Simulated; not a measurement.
trans-NiMe2(CO)2 (C₄H₆NiO₂): single points at one geometry.

```yaml
crystal:
  periodic: [false, false, false]
  atoms:
    - {symbol: C, position_ang: [2.013125, -0.011617, 0.010075]}
    - {symbol: C, position_ang: [0.003235, 1.763699, 0.014430]}
    - {symbol: C, position_ang: [-2.002684, 0.008831, -0.034811]}
    - {symbol: C, position_ang: [-0.009229, -1.761397, 0.026865]}
    - {symbol: Ni, position_ang: [0.006632, 0.000345, -0.001848]}
    - {symbol: O, position_ang: [-0.011300, 2.917395, 0.031913]}
    - {symbol: O, position_ang: [-0.027040, -2.914969, 0.052010]}
    - {symbol: H, position_ang: [2.436293, 0.865797, 0.536617]}
    - {symbol: H, position_ang: [2.324512, 0.029879, -1.055968]}
    - {symbol: H, position_ang: [2.433738, -0.928693, 0.465681]}
    - {symbol: H, position_ang: [-2.336984, 0.009620, 1.024738]}
    - {symbol: H, position_ang: [-2.418507, -0.887217, -0.535209]}
    - {symbol: H, position_ang: [-2.411801, 0.908338, -0.534504]}
basis:
  gaussian: {orbitals: def2-TZVP, initial_orbitals: start.molden}
hamiltonian: {xc: hf}
scf: {omitted_lower_state_checks: [starts]}
output: {orbitals: {seedname: orbitals}}
```

The file start.molden holds the orbitals of an earlier run on this structure, at another level or in another basis.

```sh
$ dft run in.yaml --threads 4 --pin off --events-out ev --progress --plain --max-ram 4787MiB
```

It prints (some lines left out):

```
Functional definition: HF
2179 factors; their error is unknown
mean field evaluation 1: about -49290.6681 eV, gradient 3.7e1 eV
mean field evaluation 2: about -49293.4313 eV, gradient 3.2e0 eV
mean field evaluation 4: about -49293.4958 eV, gradient 1.7e-4 eV
mean field -49294.04738815 eV, -1811.5228288092 hartree, gradient 1.4e-5 eV, S^2 0.000000; 0 other end points of the search recorded, 0 dependent functions left out
reference -49294.04738815 eV, -1811.5228288092 hartree; 37, 37 occupied and 230, 230 virtual orbitals, 2179 factors
Total energy: -49294.04738815 eV, -1811.5228288092 hartree
Checks for a lower state left out: starts
```

Run time 4.2 s (4 threads of AMD EPYC 7B13 on a shared host), peak host memory 0.98 GiB.

The first input with `gaussian: {orbitals: def2-SVP, initial_orbitals: start.molden}`, `hamiltonian: {xc: pbe0, dispersion: d4}` (abridged; 2.3 s):

```
Functional definition: PBE0
mean field -49355.19063428 eV, -1813.7698016599 hartree, gradient 2.6e-5 eV, S^2 0.000000
Total energy: -49355.45414290 eV, -1813.7794854233 hartree
Checks for a lower state left out: starts
```

First input, but with `gaussian: {orbitals: def2-SVP, initial_orbitals: start.molden}`, `hamiltonian: {xc: pbe, dispersion: d4}` (abridged; 1.6 s):

```
Functional definition: PBE
mean field -49356.21807705 eV, -1813.8075594852 hartree, gradient 2.3e-5 eV, S^2 0.000000
Total energy: -49356.52707958 eV, -1813.8189151188 hartree
Checks for a lower state left out: starts
```

First input, but with `correlation: {method: mp2}` and without the key `hamiltonian` (abridged; 7 s):

```
Functional definition: HF
mean field -49294.04779385 eV, -1811.5228437182 hartree, gradient 7.0e-6 eV, S^2 0.000000; unrestricted orbitals would lower it
11 core orbitals not correlated: weight in the atoms' cores, before any rotation towards them, 1.000 or more for the frozen orbitals, at most 0.000 for the correlated occupied ones
second order -50.45838540 eV of doubles, -0.00000000 eV of singles
Total energy: -49344.50617925 eV, -1813.3771551799 hartree
Checks for a lower state left out: starts
```

First input, but with `gaussian: {orbitals: def2-SVP, initial_orbitals: start.molden}`, `correlation: {method: ccsd_t}` and without the key `hamiltonian` (abridged; 45 s):

```
Functional definition: HF
mean field -49278.66073176 eV, -1810.9573796163 hartree, gradient 3.8e-6 eV, S^2 0.000000
11 core orbitals not correlated: weight in the atoms' cores, before any rotation towards them, 1.000 or more for the frozen orbitals, at most 0.000 for the correlated occupied ones
second order -38.20365941 eV of doubles, -0.00000000 eV of singles
cycle   1  -35.39514491 eV  change     2.8e0 eV  update   3.2e-1
cycle   2  -37.74400843 eV  change    -2.3e0 eV  update   1.6e-1
cycle   3  -38.26787657 eV  change   -5.2e-1 eV  update   1.0e-1
cycle   4  -38.50491797 eV  change   -2.4e-1 eV  update   5.5e-2
cycle   5  -38.49248718 eV  change    1.2e-2 eV  update   2.3e-2
cycle   6  -38.51251840 eV  change   -2.0e-2 eV  update   1.1e-2
cycle   7  -38.50969377 eV  change    2.8e-3 eV  update   3.9e-3
cycle   8  -38.51000242 eV  change   -3.1e-4 eV  update   1.8e-3
cycle   9  -38.51278947 eV  change   -2.8e-3 eV  update   8.1e-4
cycle  10  -38.51333908 eV  change   -5.5e-4 eV  update   5.2e-4
cycle  11  -38.51249739 eV  change    8.4e-4 eV  update   3.2e-4
cycle  12  -38.51269623 eV  change   -2.0e-4 eV  update   1.9e-4
cycle  13  -38.51264878 eV  change    4.7e-5 eV  update   1.2e-4
cycle  14  -38.51250100 eV  change    1.5e-4 eV  update   6.1e-5
cycle  15  -38.51266274 eV  change   -1.6e-4 eV  update   4.2e-5
cycle  16  -38.51272658 eV  change   -6.4e-5 eV  update   1.9e-5
perturbative correction -1.82421515 eV, -0.0670386701 hartree
Total energy: -49318.99767349 eV, -1812.4397348835 hartree
Checks for a lower state left out: starts
```

First input, but with `hamiltonian: {xc: {name: r2SCAN0}, dispersion: d4}` (abridged; 7 s):

```
Functional definition: r2SCAN0
mean field -49378.98144758 eV, -1814.6440979229 hartree, gradient 1.5e-5 eV, S^2 0.000000
Total energy: -49379.07476810 eV, -1814.6475273886 hartree
Checks for a lower state left out: starts
```

First input, but with `hamiltonian: {xc: {name: BHLYP}, dispersion: d4}` (abridged; 5.5 s):

```
Functional definition: BHLYP
mean field -49379.09002742 eV, -1814.6480881585 hartree, gradient 1.8e-5 eV, S^2 0.000000
Total energy: -49379.47368690 eV, -1814.6621873841 hartree
Checks for a lower state left out: starts
```

Geometry: PBE-D4/def2-SVP.

Correlated methods freeze 11 core orbitals; core or outer-core shells of Ni are correlated, in sets that lack core-valence functions. At HF/def2-TZVP, MP2/def2-TZVP the restricted singlet (for correlated methods, its reference) is unstable: a solution with broken spin symmetry lies lower. The restricted singlet is unstable towards broken spin symmetry in Hartree–Fock (as tested in another run); at PBE0-D4/def2-SVP, PBE-D4/def2-SVP, CCSD(T)/def2-SVP, r2SCAN0-D4/def2-TZVP and others this wasn't settled. Another isomer (singlet) lies 0.02 eV lower at PBE0-D4/def2-TZVP; other spin states weren't run for this one.
